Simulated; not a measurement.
`C[SiH2]C(O)O` and `O[SiH2]C(O)O` differ in one atom or group.

PBE0-D4/def2-TZVP geometries, multiplicity 1. Each molecule was computed in one conformer, which needn't be the lowest.

```json
{"property": "HOMO–LUMO gap (ωB97M-V/def2-TZVPP) / eV", "`C[SiH2]C(O)O`": "12.22"}
{"property": "HOMO–LUMO gap (PBE0/def2-TZVPP) / eV", "`C[SiH2]C(O)O`": "8.37"}
{"property": "HOMO energy (B3LYP/def2-TZVPP) / eV", "`C[SiH2]C(O)O`": "-7.45"}
{"property": "HOMO–LUMO gap (B3LYP/def2-TZVPP) / eV", "`C[SiH2]C(O)O`": "7.87"}
{"property": "HOMO energy (PBE/def2-TZVPP) / eV", "`C[SiH2]C(O)O`": "-6.17"}
{"property": "size of the dipole moment (ωB97M-V/def2-TZVPP) / D", "`C[SiH2]C(O)O`": "0.60"}
```

(1) What does the change do to each property? (Estimate.)

Results:

(1) Computed: 
| property | `O[SiH2]C(O)O` | shift |
| --- | --- | --- |
| HOMO–LUMO gap (ωB97M-V/def2-TZVPP) / eV | 11.67 | -0.55 |
| HOMO–LUMO gap (PBE0/def2-TZVPP) / eV | 7.73 | -0.64 |
| HOMO energy (B3LYP/def2-TZVPP) / eV | -7.54 | -0.09 |
| HOMO–LUMO gap (B3LYP/def2-TZVPP) / eV | 7.24 | -0.63 |
| HOMO energy (PBE/def2-TZVPP) / eV | -6.24 | -0.07 |
| size of the dipole moment (ωB97M-V/def2-TZVPP) / D | 1.32 | 0.72 |

With PBE0 the HOMO falls by 0.09 eV and the LUMO falls by 0.73 eV, so the gap narrows by about 0.64 eV. PBE moves the HOMO by -0.07 eV and ωB97M-V by -0.09 eV. Dipoles are sizes alone; their direction can turn.

B3LYP here is the variant with VWN-RPA as its local correlation; programs differ in this.

Positive LUMOs are unbound, so they and the gaps depend on the basis.

Wall times of runs on species here (11 to 13 atoms): PBE0-D4/def2-TZVPP single point (2 runs), 2.5 s each; wB97M-V/def2-TZVPP single point (2 runs), 8 to 9.5 s each; PBE0-D4/def2-TZVP relaxation (2 runs), 22 to 30 s each. They ran on 4 threads of Arm Neoverse V2 or Intel Xeon Platinum 8488C. The hosts were shared, and the program was a development build.
